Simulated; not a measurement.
Q: The mean radii <r> (bohr) of the occupied orbitals of an atom or ion are listed with their occupations. Calculated with a radial shooting solver on a logarithmic mesh with Libxc functionals: scalar-relativistic Kohn-Sham, SCAN, spin-polarised, spherical densities, finite nucleus; meta-GGA in the generalised Kohn-Sham scheme; Fermi nuclear charge, rms radius of each element as measured or else 0.836 A^(1/3) + 0.57 fm.

| orbital | occ. | <r> |
|---|---|---|
| 1s up | 1 | 0.009980 |
| 1s down | 1 | 0.009980 |
| 2s down | 1 | 0.04188 |
| 2s up | 1 | 0.04188 |
| 2p down | 3 | 0.04204 |
| 2p up | 3 | 0.04204 |
| 3s down | 1 | 0.1093 |
| 3s up | 1 | 0.1093 |
| 3p down | 3 | 0.1186 |
| 3p up | 3 | 0.1186 |
| 3d down | 5 | 0.1095 |
| 3d up | 5 | 0.1095 |
| 4s down | 1 | 0.2332 |
| 4s up | 1 | 0.2332 |
| 4p down | 3 | 0.2609 |
| 4p up | 3 | 0.2609 |
| 4d down | 5 | 0.2696 |
| 4d up | 5 | 0.2696 |
| 4f down | 7 | 0.2565 |
| 4f up | 7 | 0.2565 |
| 5s down | 1 | 0.4623 |
| 5s up | 1 | 0.4623 |
| 5p down | 3 | 0.5326 |
| 5p up | 3 | 0.5326 |
| 5d down | 5 | 0.6014 |
| 5d up | 5 | 0.6014 |
| 6s down | 1 | 0.9561 |
| 6s up | 1 | 0.9561 |
| 5f down | 7 | 0.7295 |
| 5f up | 7 | 0.7295 |
| 6p down | 3 | 1.204 |
| 6p up | 3 | 1.204 |
| 6d up | 5 | 1.790 |
| 6d down | 5 | 1.790 |
| 6f up | 1 | 17.86 |

Name the element and its charge. Open shells, if any, are filled with parallel spins first.

A: Z = 111, roentgenium, charge 0: Rg in [Rn] 5f14 6d10 6f1. The 1s radius gives Z: for a bare nucleus <r> = (2 gamma + 1)/(2Z) with gamma = sqrt(1 - (Z/c)^2), 0.009788 bohr for Z = 111, and screening makes it slightly larger (0.009980 here). The occupations add up to 111, and the charge is Z minus that.

Run time: the calculation behind this took 0.35 s of wall time on one thread (processor not recorded).
